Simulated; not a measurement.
A structure relaxed at PBE0-D4/def2-TZVP, charge 0, multiplicity 1:

```xyz
14

C     1.0069    1.4160   -1.5140
N     0.1884    0.4350   -0.8281
Si    0.7957   -0.5105    0.4995
B    -0.7991   -1.3169    1.4318
N    -2.0305   -0.7426    1.1568
H     1.5490    2.0121   -0.7760
H     0.3855    2.1048   -2.0940
H     1.7515    0.9787   -2.1936
H    -0.4129   -0.0652   -1.4675
H     1.5317    0.4517    1.3745
H     1.8148   -1.5361    0.0962
H    -0.7608   -2.2347    2.2024
H    -2.8977   -1.0431    1.5717
H    -2.1223    0.0505    0.5402
```

Q: Give its formula and SMILES.

A: CH9BN2Si, `CN[SiH2]BN`.

Q: Point group (tolerance 0.08 Å, 0.16 Å for H)?

A: C1.

Q: Summarise the bond lengths by kind.

A: 1 × C–N 1.450 Å; 3 × C–H 1.093 to 1.099 Å; 1 × N–Si 1.739 Å; 3 × H–N 1.007 to 1.010 Å; 1 × B–Si 2.016 Å; 2 × H–Si 1.494 to 1.501 Å; 1 × B–N 1.386 Å; 1 × B–H 1.199 Å.

Program: an electronic-structure code.

Wall-clock times of runs on this molecule (14 atoms): PBE0-D4/def2-TZVP relaxation, 24 s; PBE0-D4/def2-TZVP vibrational analysis, 2.5 min. They ran on 4 threads of Intel Xeon Platinum 8488C. The hosts were shared with other jobs. The program was a development build.
